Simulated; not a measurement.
Results of a calculation; reference values are marked as such.
Np+, 92 electrons, occupied as [Rn] 5f5 7s1 (not the ground configuration). Code: a radial shooting solver on a logarithmic mesh with Libxc functionals. Model: scalar-relativistic Kohn-Sham, LDA (Slater exchange, Perdew-Wang correlation), spin-polarised, spherical densities, finite nucleus; open shells are filled with parallel spins first (spin-orbit coupling, left out, can overturn this in heavy ions); Fermi nuclear charge, rms radius 5.7436 fm.

Radial electron density D(r) = 4 pi r^2 rho(r):

| r (bohr) | D(r) (e/bohr) | spin D(r) |
|---|---|---|
| 0.001404 | 35.58 | 0.000790 |
| 0.001635 | 42.61 | 0.000934 |
| 0.001918 | 51.11 | 0.00110 |
| 0.002251 | 60.72 | 0.00128 |
| 0.002642 | 71.34 | 0.00147 |
| 0.0031 | 82.74 | 0.00164 |
| 0.003638 | 94.54 | 0.00179 |
| 0.004269 | 106.2 | 0.00190 |
| 0.00501 | 116.9 | 0.00192 |
| 0.00588 | 125.7 | 0.00183 |
| 0.0069 | 131.9 | 0.00162 |
| 0.008097 | 134.6 | 0.00125 |
| 0.009502 | 133.7 | 0.000749 |
| 0.01106 | 129.9 | 0.000201 |
| 0.01298 | 124.3 | -0.000348 |
| 0.01523 | 119.5 | -0.000721 |
| 0.01788 | 118.5 | -0.000753 |
| 0.02098 | 124.2 | -0.000345 |
| 0.02462 | 137.2 | 0.000433 |
| 0.02889 | 155.3 | 0.00124 |
| 0.0339 | 172.9 | 0.00151 |
| 0.03978 | 182.8 | 0.000716 |
| 0.04669 | 180.0 | -0.000932 |
| 0.05479 | 166.2 | -0.00153 |
| 0.0643 | 150.6 | 0.00346 |
| 0.07545 | 145.2 | 0.0216 |
| 0.08784 | 154.4 | 0.0606 |
| 0.1031 | 170.7 | 0.136 |
| 0.121 | 176.1 | 0.258 |
| 0.142 | 159.2 | 0.433 |
| 0.1666 | 129.3 | 0.643 |
| 0.1955 | 109.8 | 0.835 |
| 0.2294 | 113.3 | 0.914 |
| 0.2692 | 126.0 | 0.796 |
| 0.3159 | 123.3 | 0.486 |
| 0.3707 | 98.26 | 0.138 |
| 0.4351 | 67.10 | 0.00541 |
| 0.5105 | 47.76 | 0.306 |
| 0.5991 | 41.68 | 1.09 |
| 0.6975 | 38.89 | 2.14 |
| 0.8185 | 32.52 | 3.21 |
| 0.9605 | 24.08 | 3.88 |
| 1.127 | 17.36 | 3.93 |
| 1.323 | 13.20 | 3.41 |
| 1.552 | 10.21 | 2.58 |
| 1.822 | 7.322 | 1.75 |
| 2.138 | 4.640 | 1.17 |
| 2.509 | 2.621 | 0.840 |
| 2.944 | 1.402 | 0.667 |
| 3.455 | 0.7669 | 0.528 |
| 4.054 | 0.4311 | 0.371 |
| 4.72 | 0.2344 | 0.222 |
| 5.539 | 0.1038 | 0.102 |
| 6.5 | 0.03547 | 0.0353 |
| 7.627 | 0.008834 | 0.00883 |
| 8.951 | 0.001529 | 0.00153 |
| 10.5 | 0.0001754 | 0.000175 |

D(r) has 4 maxima, at r = 0.00843, 0.0417, 0.116, 0.287 bohr, and minima at 0.0170, 0.0737, 0.205 bohr, inside which lie 1.84, 10.83, 30.10 electrons.

Cost: the calculation behind this took 0.35 s on one thread (processor not recorded).
